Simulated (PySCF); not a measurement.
Start geometry of `C#CC#CB(Cl)Cl` from a GFN2-xTB structure with every atom displaced at random (by about 0.01 Å) (Å):
```
atom  x, y, z in Å
C1     2.990   -0.043   -0.101
C2     1.773   -0.017    0.084
C3     0.422   -0.007    0.295
C4    -0.726    0.004    0.495
B5    -2.241    0.009    0.730
Cl6   -3.100    1.517    0.787
Cl7   -3.086   -1.466    0.971
H8     4.021   -0.016   -0.278
```

Task: What comes out of this run: PBE0-D3(BJ)/def2-SVP geometry optimisation, gas phase (PySCF)?

Result: 
```
atom  x, y, z in Å
C1     2.990   -0.043   -0.163
C2     1.791   -0.027    0.048
C3     0.447   -0.013    0.288
C4    -0.760    0.003    0.505
B5    -2.245    0.026    0.779
Cl6   -3.102    1.548    0.845
Cl7   -3.116   -1.467    1.034
H8     4.048   -0.047   -0.352
```

The energy falls by 25.0 kJ/mol over 10 energy and gradient evaluations, the largest force component goes from 0.1483 to 4.5e-04 Eh/bohr, and the atoms move by 0.030 Å rms after alignment. The bond that changes most is C3≡C4 (both ends alkyne carbon), which lengthens by 0.061 Å. Bonds longer at the end by more than 0.005 Å: 4 of 7; shorter: 2. Among the angles that change most is C2–C1–H8, from 177.1° to 179.4°. Rotational constants go from 3236, 775.2, 625.4 to 3168, 762.9, 614.8 MHz. The orientation of the end geometry is arbitrary; only internal coordinates are fixed.

The run used 111 basis functions and 71 SCF cycles in all. The run took 46 s on Arm Neoverse V1, one thread, on a shared host, and the process peaked at 0.42 GiB of memory.

No frequency check.
